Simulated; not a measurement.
Values are calculated unless marked as measured or tabulated.
Isoelectronic series with 71 electrons, all held in the configuration [Xe] 4f14 5d1 6s2, which need not be the ground one along the series. Code: a radial shooting solver on a logarithmic mesh with Libxc functionals. Model: scalar-relativistic Kohn-Sham, LDA (Slater exchange, Perdew-Wang correlation), spin-polarised, spherical densities, point nucleus; open shells are filled with parallel spins first (spin-orbit coupling, left out, can overturn this in heavy ions). Total energies (hartree) and mean radii <r> (bohr) (* marks an orbital that is empty in some or all of the ions):

| ion | E (hartree) | 5d down* | 5d up | 6s down | 6s up |
|---|---|---|---|---|---|
| Lu | -14554.5265 | 2.941 | 2.840 | 3.649 | 3.582 |
| W3+ | -16130.9598 | 1.677 | 1.671 | 2.508 | 2.489 |
| Ir6+ | -17807.7624 | 1.346 | 1.344 | 2.020 | 2.010 |
| Hg9+ | -19587.2745 | 1.153 | 1.153 | 1.721 | 1.716 |
| Bi12+ | -21472.4608 | 1.019 | 1.019 | 1.512 | 1.508 |
| Rn15+ | -23466.8162 | 0.9181 | 0.9177 | 1.353 | 1.350 |
| Ac18+ | -25574.3940 | 0.8376 | 0.8374 | 1.227 | 1.225 |
| U21+ | -27799.8823 | 0.7716 | 0.7715 | 1.123 | 1.121 |
| Am24+ | -30148.7221 | 0.7162 | 0.7161 | 1.036 | 1.034 |
| Cf27+ | -32627.2724 | 0.6688 | 0.6687 | 0.9611 | 0.9599 |
| Md30+ | -35243.0385 | 0.6277 | 0.6276 | 0.8958 | 0.8948 |
| Rf33+ | -38004.9890 | 0.5916 | 0.5915 | 0.8382 | 0.8373 |
| Bh36+ | -40924.0071 | 0.5596 | 0.5595 | 0.7867 | 0.7860 |
| Lv45+ | -50777.4681 | 0.4820 | 0.4819 | 0.6590 | 0.6585 |

Estimate the row of Ds39+.

Answer. E (hartree) -44013.5499; 5d down* 0.5310; 5d up 0.5310; 6s down 0.7402; 6s up 0.7396.

Run times: 15 timed runs behind this took 0.24 to 0.28 s of wall time each (median 0.25 s), on one thread (processor not recorded).
